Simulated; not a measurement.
Ac34+, 55 electrons, occupied as [Kr] 4d10 4f9.

Calculated with a radial shooting solver on a logarithmic mesh with Libxc functionals: scalar-relativistic Kohn-Sham, r2SCAN, spin-polarised, spherical densities, finite nucleus; open shells are filled with parallel spins first (spin-orbit coupling, left out, can overturn this in heavy ions); meta-GGA in the generalised Kohn-Sham scheme; Fermi nuclear charge, rms radius 5.6697 fm.

Energy parts (eV):
part                       energy
total                  -682895.22
kinetic                 794234.25
electron-nucleus      -1654607.82
Hartree                 188344.44
exchange-correlation    -10866.09

Orbitals (lengths in bohr, moments of r in powers of bohr; <r^-3> diverges for s and p1/2; r(max) is where P^2 peaks):
orbital	occ.	eigenvalue (eV)	r(max)	<r^4>	<r^-3>
1s down	1	-108293.0	0.008615	2.335e-07	-
1s up	1	-108293.0	0.008615	2.335e-07	-
2s up	1	-20979.21	0.05078	0.00003245	-
2s down	1	-20979.07	0.05078	0.00003245	-
2p up	3	-17811.09	0.04302	0.00002864	41350
2p down	3	-17810.92	0.04302	0.00002863	41350
3s up	1	-6107.342	0.1433	0.001135	-
3s down	1	-6098.313	0.1432	0.001130	-
3p up	3	-5215.321	0.1452	0.001318	9973
3p down	3	-5205.899	0.1451	0.001312	10000
3d up	5	-4401.377	0.1187	0.001011	1138
3d down	5	-4394.198	0.1185	0.001005	1141
4s up	1	-2322.739	0.3160	0.02093	-
4s down	1	-2310.343	0.3162	0.02107	-
4p up	3	-2018.768	0.3341	0.02714	2792
4p down	3	-2007.271	0.3343	0.02735	2770
4d up	5	-1702.663	0.3342	0.03126	299.8
4d down	5	-1690.990	0.3346	0.03159	297.0
4f up	7	-1375.508	0.2856	0.02875	70.10
4f down	2	-1361.756	0.2864	0.02933	69.72

The highest occupied level is 4f down at -1361.8 eV. Spin moment in Bohr magnetons: 5.

Time and hardware: the calculation behind this took 0.19 s (wall time) on one thread (processor not recorded).
